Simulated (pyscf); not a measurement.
**Routes from •O–GaH–OH**

Candidate steps break at most two bonds and form at most two. Each was searched with GFN2-xTB (tblite) first. Structures and frequencies: ωB97X-D3(BJ)/def2-SVP in PySCF. MP2 and CC: frozen core, UHF for open shells. ΔMP2 is the change of the MP2 total energy from the triple- to the quadruple-zeta basis. Energies: CCSD(T)/def2-TZVPP + ΔMP2(QZVPP), kcal/mol, from the reactant's lowest minimum found, doublet surface; ΔG‡ with ideal gas, 1 atm, RRHO with modes under 100 cm⁻¹ raised to 100, one conformer, R ln 2 for chiral ones without a mode under 150 cm⁻¹.

```
products               type   ΔE‡     ΔE  ΔG‡ 298 K  ΔG‡ 900 K  ν‡ (cm⁻¹)
-----------  --------------  ----  -----  ---------  ---------  ---------
[HO–Ga–OH]•  hydrogen shift  23.3  -38.1       21.6       21.9      1428i
•O–GaH–OH    hydrogen shift  30.2    0.0       28.3       31.6      2060i
```

Row 1: On the reactant side the descent ends in a point that may be a rotor saddle (no frequency run), 1.1 kcal/mol over the lowest minimum found and 24.7 kcal/mol under the saddle at ωB97X-D3(BJ)/def2-TZVP. 

Plain bond fissions and candidates not yet searched are not listed, and one of them may be faster. Each barrier is that of the saddle found; lower ones may exist. The CCSD(T) − MP2 part came from the unnamed code, without density fitting, on the same reference. The frozen core leaves the outer d or s,p core shells of the metals and heavy elements correlated in the MP2 and CC values, and def2-TZVPP describes them poorly, which can shift differences by a few kcal/mol. Elements up to Kr have no core potential and no relativistic terms here.
